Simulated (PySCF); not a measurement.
Geometry:
```
atom   x (Å)   y (Å)   z (Å)
 Cu1  -0.067  -0.257  -1.113
  C2  -0.016  -0.375   0.754
  N3   1.052  -0.260   1.579
  C4   0.717  -0.384   2.909
  C5  -0.627  -0.586   2.937
  N6  -1.037  -0.575   1.622
  H7   1.987  -0.103   1.225
  H8   1.442  -0.319   3.715
  H9  -1.306  -0.733   3.772
 H10  -1.990  -0.698   1.307
 O11  -0.127  -0.234  -2.905
 C12  -0.036   0.853  -3.727
 H13  -0.889   1.572  -3.645
 H14  -0.018   0.549  -4.800
 H15   0.883   1.475  -3.587
```

Calculated, not measured (PySCF): coordinates at the PBE0-D3(BJ)/def2-SVP level, shieldings: GIAO B3LYP/pcSseg-1 (pcSseg-2 on Cu). Non-relativistic Hamiltonian, averaged over atoms made equivalent by symmetry, fast rotation or ring inversion, one computed conformer, in vacuum.

Scale: ¹³C and ¹H against TMS; ¹⁵N vs NH3; ¹⁷O vs H2O (reference shieldings calculated alike).

```csv
atoms,nucleus,count,δ (ppm)
H8/H9,¹H,2,6.79
C4/C5,¹³C,2,120.3
C12,¹³C,1,61.5
C2,¹³C,1,185.7
O11,¹⁷O,1,?
N3/N6,¹⁵N,2,205.5
H7/H10,¹H,2,8.36
H13/H14/H15,¹H,3,?
```

Question: Fill in the missing shifts.

Answer: 
- H13/H14/H15: 4.13 ppm, hydrogen on a carbon bonded to O
- O11: 9.4 ppm, oxygen bonded to C, Cu

Exchangeable OH/NH protons stand at their gas-phase positions; hydrogen bonding in a real sample shifts them, mostly to higher δ. Shifts are as computed, not scaled to solution data. Of 1211 compounds with measured shifts, 218 miss one by over three times the rms of a fit or turn the order of signals round; such compounds aren't used in these exercises. Experimental scales use liquid or dissolved standards, which lie at an offset from isolated NH3 (liquid NH3: subtract about 20 ppm) and H2O (liquid H2O: subtract about 36 ppm). Unscaled 15N shifts of sp2 nitrogen come out 20 to 40 ppm too high even then.

Run time: the B3LYP/pcSseg-1 Cu:pcSseg-2 NMR shielding run behind this (15 atoms in its input) took 80 s of wall time on one thread of Intel Xeon at 2.5 GHz, with a peak memory of 1.2 GiB. The host was shared with other jobs.
